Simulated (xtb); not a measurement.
C$_{5}$H$_{5}$Ga, charge -1, doublet, at the geometry of the source list (GFN-xTB shapes and energies of metal compounds can be far from the true ones) (a state made from the parent by changing its charge; the spin is typed, not shown lowest). Base run: GFN2-xTB run with xtb.

xtb was given this input:
```
$ xtb mol.xyz --gfn 2 --chrg -1 --uhf 1 --json

# file mol.xyz
11

Ga     1.42990000     0.14580000    -1.47340000
C      0.37520000    -1.04230000     0.47950000
C     -0.63310000    -0.90140000    -0.49070000
C     -0.91530000     0.47000000    -0.62950000
C     -0.07870000     1.17680000     0.25240000
C      0.72060000     0.24230000     0.93610000
H      0.73780000    -1.97490000     0.88300000
H     -1.18310000    -1.70640000    -0.95230000
H     -1.71480000     0.89110000    -1.21850000
H     -0.12440000     2.23480000     0.45780000
H      1.38590000     0.46420000     1.75560000
```

The base run was repeated with changes; each row names its change, and settings that it needs were set with it.

```
change           ΔE vs base (kJ/mol)  G_solv (kcal/mol)  SCF cycles
---------------  -------------------  -----------------  ----------
base                            0.00                  -          14
gbsa = methanol               -209.5             -51.38          18
gbsa = thf                    -185.7             -45.09          17
acc = 30                        0.00                  -          10
etemp = 3000                   -43.6                  -          12
```

ALPB and GBSA are two models with their own fitted parameters for each solvent, which aren't always the measured dielectric constant.
